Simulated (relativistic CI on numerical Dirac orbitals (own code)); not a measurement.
Inner-shell lines of Bk80+

Method of calculation: Dirac-Coulomb-Breit CI, separate exchange-only KLI orbitals for each configuration, QED by a radiative potential, unscaled Slater integrals (own radial code, finite nucleus).

Configurations in the expansion (outside the closed core 2s2 2p6): 1s²3s²3p⁵, 1s3s²3p⁶, 1s3s²3p⁵4p, 1s3s3p⁶4p, 1s²3s3p⁶. Levels of other configurations are missing.

The table holds the strongest lines. The upper levels have an inner-shell vacancy. Auger decay, open to those above the ionisation limit, is not computed, and radiative decays to configurations outside the model are missing too. Absolute energies can be off by a few tenths of a per cent, so close lines can change order. LS names give the leading component, which can be well under half, for lower levels too. Brackets number the levels in order of energy.

```csv
E (eV),Upper,Lower,A (s⁻¹),gA (s⁻¹)
126426.3,1s3s²3p⁶ ²S1/2 [4],1s²3s²3p⁵ ²P°1/2 [2],1.05e+16,2.10e+16
127769.0,1s3s²3p⁶ ²S1/2 [4],1s²3s²3p⁵ ²P°3/2 [1],2.17e+16,4.33e+16
132363.5,1s3s²3p⁵4p ²D5/2 [5],1s²3s²3p⁵ ²P°3/2 [1],2.46e+15,1.48e+16
132366.9,1s3s²3p⁵4p ⁴P3/2 [6],1s²3s²3p⁵ ²P°3/2 [1],1.61e+15,6.45e+15
132369.0,1s3s3p⁶4p ⁴P°3/2 [19],1s²3s3p⁶ ²S1/2 [3],2.47e+15,9.87e+15
132379.5,1s3s²3p⁵4p ²P1/2 [7],1s²3s²3p⁵ ²P°3/2 [1],2.54e+15,5.08e+15
132415.4,1s3s²3p⁵4p ⁴D3/2 [16],1s²3s²3p⁵ ²P°1/2 [2],2.46e+15,9.83e+15
132439.2,1s3s3p⁶4p ²P°1/2 [21],1s²3s3p⁶ ²S1/2 [3],1.67e+15,3.33e+15
132459.1,1s3s²3p⁵4p ⁴P1/2 [18],1s²3s²3p⁵ ²P°1/2 [2],2.48e+15,4.97e+15
132908.0,1s3s²3p⁵4p ²P3/2 [10],1s²3s²3p⁵ ²P°3/2 [1],2.58e+15,1.03e+16
132913.4,1s3s²3p⁵4p ⁴P5/2 [11],1s²3s²3p⁵ ²P°3/2 [1],2.21e+15,1.33e+16
132917.5,1s3s²3p⁵4p ²P1/2 [12],1s²3s²3p⁵ ²P°3/2 [1],4.30e+15,8.60e+15
132918.1,1s3s3p⁶4p ²P°3/2 [27],1s²3s3p⁶ ²S1/2 [3],3.55e+15,1.42e+16
132922.9,1s3s3p⁶4p ²P°1/2 [28],1s²3s3p⁶ ²S1/2 [3],5.70e+15,1.14e+16
132925.4,1s3s²3p⁵4p ²D5/2 [13],1s²3s²3p⁵ ²P°3/2 [1],3.46e+15,2.08e+16
132931.0,1s3s²3p⁵4p ²P3/2 [14],1s²3s²3p⁵ ²P°3/2 [1],3.15e+15,1.26e+16
132964.3,1s3s²3p⁵4p ²P3/2 [23],1s²3s²3p⁵ ²P°1/2 [2],2.75e+15,1.10e+16
132967.0,1s3s²3p⁵4p ²P1/2 [24],1s²3s²3p⁵ ²P°1/2 [2],5.69e+15,1.14e+16
132982.3,1s3s3p⁶4p ²P°3/2 [29],1s²3s3p⁶ ²S1/2 [3],2.16e+15,8.65e+15
132994.3,1s3s²3p⁵4p ²D3/2 [25],1s²3s²3p⁵ ²P°1/2 [2],2.93e+15,1.17e+16
```

Cost: the run behind this took 0.27 s of wall time on one thread (processor not recorded).
